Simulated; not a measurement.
Gas-phase reaction in SMILES: [SiH3]CC[SiH3] → 2 [CH2][SiH3] (the C-C bond at the site shown breaks; other sites are not compared here)
Structures are relaxed separately at B3LYP-D3(BJ)/def2-TZVP, one conformer each, not searched for the lowest.
Geometry of the first species:
```xyz
14

Si     2.1730    -0.4399    -0.6001
C      0.3460     0.0043    -0.6891
C     -0.3460    -0.0043     0.6891
Si    -2.1730     0.4399     0.6001
H      2.8857     0.5271     0.2714
H      2.7985    -0.4196    -1.9456
H      2.3350    -1.7960    -0.0196
H      0.2507     0.9895    -1.1562
H     -0.1491    -0.6974    -1.3675
H     -0.2507    -0.9895     1.1562
H      0.1491     0.6974     1.3675
H     -2.3350     1.7960     0.0196
H     -2.7985     0.4196     1.9456
H     -2.8857    -0.5271    -0.2714
```
Charge 0, spin multiplicity 1.

Quantity: bond dissociation energy (electronic energy difference), in kcal/mol. Correlated levels leave the core frozen unless marked. UHF or UKS for open shells. No spin-orbit coupling. No relativistic terms. CBS marks a two-point X^-3 extrapolation of the correlation energy; Hartree-Fock from the larger set. The bracket is a focal-point correction in the basis named.

```
level                       program  bond dissociation energy (kcal/mol)
-------------------  --------------  -----------------------------------
HF/cc-pV(D+d)Z              unnamed                                 55.5
B3LYP-D4/def2-TZVPD  unnamed + dftd4                                 83.6
PBE0/6-31G*                 unnamed                                 87.6
PBE0/def2-QZVPP             unnamed                                 84.4
```

**Question.** Predict the RI-MP2/CBS(cc-pV(T+d)Z,cc-pV(Q+d)Z)+[CCSD(T)-MP2]/cc-pV(T+d)Z result.

**Answer.** 89.0 kcal/mol
